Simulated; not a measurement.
A structure relaxed at r2SCAN-D4/def2-SVP, charge 0, singlet:

```xyz
43

Br   -2.195    0.879    1.342
Br    1.257   -2.251   -0.850
Br   -1.967   -2.895    1.047
C     1.289    1.029   -1.601
C     1.662    2.499   -1.691
C     1.952    2.831   -0.227
C     0.833    2.087    0.484
C     2.017   -0.998    2.255
C     2.314   -0.817    3.733
C     1.044   -1.377    4.378
C    -0.041   -0.825    3.469
C    -2.381    0.454   -2.061
C    -2.794    0.089   -3.477
C    -2.955   -1.429   -3.372
C    -1.764   -1.817   -2.514
O     0.611    0.900   -0.323
O     0.580   -0.798    2.146
O    -1.587   -0.679   -1.612
Sc   -0.612   -0.897    0.324
H     0.603    0.673   -2.385
H     2.169    0.365   -1.593
H     2.517    2.671   -2.362
H     0.811    3.099   -2.058
H     2.938    2.433    0.067
H     1.939    3.909   -0.006
H     1.071    1.761    1.508
H    -0.108    2.659    0.519
H     2.509   -0.274    1.587
H     2.247   -2.014    1.894
H     3.232   -1.343    4.037
H     2.433    0.252    3.982
H     1.049   -2.479    4.341
H     0.906   -1.067    5.424
H    -0.946   -1.445    3.397
H    -0.332    0.208    3.721
H    -1.758    1.357   -1.975
H    -3.240    0.560   -1.379
H    -3.713    0.610   -3.785
H    -1.997    0.343   -4.197
H    -3.897   -1.681   -2.856
H    -2.949   -1.942   -4.346
H    -1.911   -2.711   -1.892
H    -0.832   -1.930   -3.092
```

(1) Give its formula, name or SMILES.

(2) Summarise the bond lengths by kind (pairs closer than 1.2 times the sum of covalent radii, bridged metal pairs left out).

Answers

(1) mer-ScBr3(THF)3 (C12H24Br3O3Sc).

(2) 9 × C–C 1.52 to 1.53 Å; 6 × C–O 1.45 to 1.46 Å; 3 × O–Sc 2.18 to 2.27 Å; 3 × Br–Sc 2.52 to 2.59 Å; 24 × C–H 1.10 Å. The metal has 6 neighbours: Br 2.59 Å, Br 2.59 Å, Br 2.52 Å, O 2.27 Å, O 2.18 Å, O 2.18 Å.

Single mean-field runs in def2-SVP are fitted with def2-universal-jkfit.

The r2SCAN-D4/def2-SVP relaxation behind this (43 atoms in its input) took 91 s of wall time on one NVIDIA H100 GPU, with 4 threads of AMD EPYC 7R13. The command was `dft run in.yaml --threads 4 --pin off --events-out ev --progress --plain --max-ram 46080MiB --backend cuda --devices 0, --max-vram 37GiB`. The host and GPU were shared with other jobs. The program was a development build.
